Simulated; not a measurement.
`F[SiH](F)Cl` + `CC(C)[O][Zn][Cl]` → `CC(C)O[SiH](F)Cl` + `[F][Zn][Cl]`  (redistribution)

Program: an electronic-structure code. Geometries: PBE0-D4/def2-TZVP. ΔE: electronic, gas phase. CBS: MP2 limit from def2 TZ/QZ plus the TZ coupled-cluster correction, frozen cores. DFT in def2-TZVPP. Scalar relativity is left out up to krypton. One conformer a species, not always the lowest.

`F[SiH](F)Cl`:

```xyz
5

F    -1.176    0.469    0.963
Si    0.022    0.096    0.008
F    -0.394    0.497   -1.459
Cl    0.326   -1.898    0.083
H     1.222    0.836    0.405
```

`CC(C)[O][Zn][Cl]`:

Cartesian coordinates in Å:
```
C -0.619 0.239 -1.274
C 0.136 -0.679 -0.331
C 1.434 -0.053 0.143
O -0.669 -1.073 0.754
Zn -1.327 0.083 1.923
Cl -2.176 1.310 3.381
H -0.033 0.472 -2.167
H -0.851 1.189 -0.775
H -1.558 -0.223 -1.586
H 0.378 -1.605 -0.872
H 1.232 0.893 0.663
H 2.104 0.168 -0.692
H 1.950 -0.721 0.835
```

`CC(C)O[SiH](F)Cl`:

```xyz
15

C     0.407    1.526   -0.202
C     0.406    0.102    0.310
C     0.506    0.018    1.815
O    -0.812   -0.546   -0.077
Si   -1.162   -1.325   -1.438
F    -1.298   -0.327   -2.668
Cl    0.328   -2.629   -1.940
H    -0.436    2.079    0.219
H     1.332    2.031    0.089
H     0.329    1.554   -1.290
H     1.244   -0.447   -0.138
H     1.433    0.480    2.160
H     0.494   -1.023    2.144
H    -0.335    0.538    2.279
H    -2.435   -2.031   -1.262
```

`[F][Zn][Cl]`:

Cartesian coordinates in Å:
```
F 1.730 -0.616 0.226
Zn 0.104 -0.037 0.014
Cl -1.835 0.653 -0.239
```

**Question.** Is it downhill or uphill in electronic energy at CCSD(T)/CBS, and by how much? (Estimate.)

**Answer.** Computed: Downhill: ΔE = -3.3 kJ/mol.

**Question.** What do these levels give: r2SCAN-D4, PBE, PBE0, MP2/def2-QZVPP, HF/CBS(def2), CCSD/CBS(def2)? (Estimate.)

**Answer.** The program gave: r2SCAN-D4 2.7, PBE 3.5, PBE0 -0.1, MP2/def2-QZVPP -0.6, HF/CBS(def2) -16.0, CCSD/CBS(def2) -6.0 kJ/mol.

Largest T1 diagnostic among the species: 0.016.

The D4 term adds −3.9 kJ/mol with B3LYP and −2.6 kJ/mol with PBE0; it sums over pairs of atoms, weighted by their polarisabilities, and B3LYP, whose exchange is more repulsive, gets the larger term. In def2-TZVPP, CCSD(T) changes the Hartree–Fock value by +15.0 kJ/mol (the triples alone add +2.7 kJ/mol) and MP2 changes it by +16.3 kJ/mol. From PBE to PBE0 (25 % exact exchange), in def2-TZVPP and without D4, ΔE moves by −3.6 kJ/mol.

B3LYP here is the variant with VWN-RPA as its local correlation; programs differ in this.

Wall-clock times of runs on species here (3 to 15 atoms): PBE0-D4/def2-TZVPP single point (4 runs), 1 to 5.5 s each on 2 to 4 threads, plus one NVIDIA H100 GPU for 2 of the runs; MP2/def2-QZVPP single point (2 runs), 4.9 to 15 s each on 2 threads, plus one NVIDIA H100 GPU for one of the runs; CCSD(T)/def2-TZVPP single point (2 runs), 11 to 21 s each on 2 threads, plus one NVIDIA H100 GPU for one of the runs; PBE0-D4/def2-TZVP vibrational analysis (3 runs), 14 s to 5.4 min each on 2 to 4 threads, plus one NVIDIA H100 GPU for one of the runs. They ran on AMD EPYC 7R13 or Arm Neoverse V1 (where recorded). Some hosts and some GPUs were shared, and the program was a development build.
